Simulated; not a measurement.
Gas-phase electronic energies from the program, PBE0-D4/def2-TZVP geometries. CCSD(T)/CBS adds triple-zeta CCSD(T) − MP2 to the extrapolated MP2 energy (def2 sets, frozen cores). DFT in def2-TZVPP. B3LYP here is the variant with VWN-RPA as its local correlation; programs differ in this. def2 core potentials past Kr. For Sn outer-core shells are correlated without core-valence functions, which leaves a few kJ/mol of doubt a bond. Each species was taken in one conformer, which may not be the lowest.

Reaction (redistribution): `O=[CH][SnH3]` + `C=C=C(F)BC` → `C=C=[C](F)[SnH3]` + `CBC=O`

Problem. Is it downhill or uphill in electronic energy at CCSD(T)/CBS, and by how much? (An estimate is asked.)

Solution. Computed: Uphill: ΔE = +28.8 kJ/mol.

Problem. What do these levels give: PBE-D4, B3LYP-D4, ωB97X-V, ωB97M-V, r2SCAN, PBE0, SCS-MP2/def2-TZVPP, CCSD/def2-TZVPP, CCSD(T)/def2-TZVPP, MP2/def2-QZVPP, MP2/CBS(def2), CCSD/CBS(def2)? (Estimate.)

Solution. The calculation gave: PBE-D4 38.2, B3LYP-D4 36.0, ωB97X-V 30.1, ωB97M-V 33.4, r2SCAN 37.8, PBE0 35.9, SCS-MP2/def2-TZVPP 26.6, CCSD/def2-TZVPP 28.3, CCSD(T)/def2-TZVPP 29.2, MP2/def2-QZVPP 26.8, MP2/CBS(def2) 26.7, CCSD/CBS(def2) 27.9 kJ/mol.

Largest T1 diagnostic among the species: 0.016.

Wall-clock times of runs on species here (7 to 12 atoms): PBE-D4/def2-TZVPP single point (4 runs), 1.1 to 5.5 s each on 2 to 4 threads; PBE0-D4/def2-TZVP vibrational analysis (2 runs), 78 s to 5.1 min each on 2 threads. They ran on various AMD EPYC and Arm Neoverse processors. The hosts were shared with other jobs. The program was a development build.
